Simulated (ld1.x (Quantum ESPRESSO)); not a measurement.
## Pseudopotential generation for U (Z = 92): TM, PBE, scalar-relativistic.

```json
{
  "Element": "uranium (U)",
  "Generator": "ld1.x (Quantum ESPRESSO) 7.5",
  "Type": "norm-conserving Troullier–Martins (Kleinman–Bylander form)",
  "Functional": "PBE",
  "Relativity": "scalar-relativistic",
  "Frozen core": "[Xe] 4f14 5d10",
  "Valence charge": "14",
  "Reference configuration": "5f2 6s2 6p6 6d2 7s2 7p0",
  "Partial waves": "6p (bound): rc 2.60 bohr; 6d (bound): rc 2.20 bohr; 5f (bound): rc 1.80 bohr; 6s (bound): rc 1.60 bohr",
  "Local potential": "the s channel",
  "Core correction": "Bessel-smoothed model core inside 1.60 bohr"
}
```

Occupied shells without a wave of their own: 7s. They enter only through the test configuration that unscreens the potential, and ld1.x also counts them in the model core charge.

All-electron outer shells of the reference configuration (PBE, scalar-relativistic, ld1.x):

| shell | level (eV) | outermost node (bohr) | outermost maximum (bohr) |
| --- | --- | --- | --- |
| 5p | -211.75 | 0.41 | 0.71 |
| 5d | -103.25 | 0.43 | 0.79 |
| 6s | -50.63 | 0.78 | 1.34 |
| 6p | -25.30 | 0.88 | 1.59 |
| 5f | -6.34 | 0.44 | 1.04 |
| 7s | -4.59 | 1.73 | 3.37 |
| 6d | -3.10 | 1.07 | 2.29 |
| 7p | -1.22 | 2.17 | 4.79 |

Calculated quality:

```
Cutoffs needed      : 90 Ry and 100 Ry (the cutoffs (Ry, on a coarse ladder) from which the occupation-weighted sum of valence levels, in a spherical-Bessel basis at the reference potential, stays within 10 and 1 mRy of its value at 400 Ry)
Ghost test          : no extra level below or beside the all-electron valence levels (p, d, f, s tested) (spherical-Bessel basis up to 400 Ry, 20 bohr box)
Configuration tests : 4 of 7 tests not solved or not reliable; not counted: 5f3 6s2 6p6 6d1 7s2 7p0 (solver errors, printed error -1371 eV); 5f3 6s2 6p6 6d1 7s1 7p0 (solver errors, printed error -12.9 eV); 5f4 6s2 6p6 6d0 7s2 7p0 (solver errors, printed error -1365 eV)
```

ld1.x takes every shell without a wave as core, so the model core holds the 7s electrons as well and exchange and correlation see them twice. This cancels in the reference configuration, but the file is broken for other ones, and its errors say nothing about a proper core correction.

Generation and tests took about 3 s on one core of a shared server CPU.
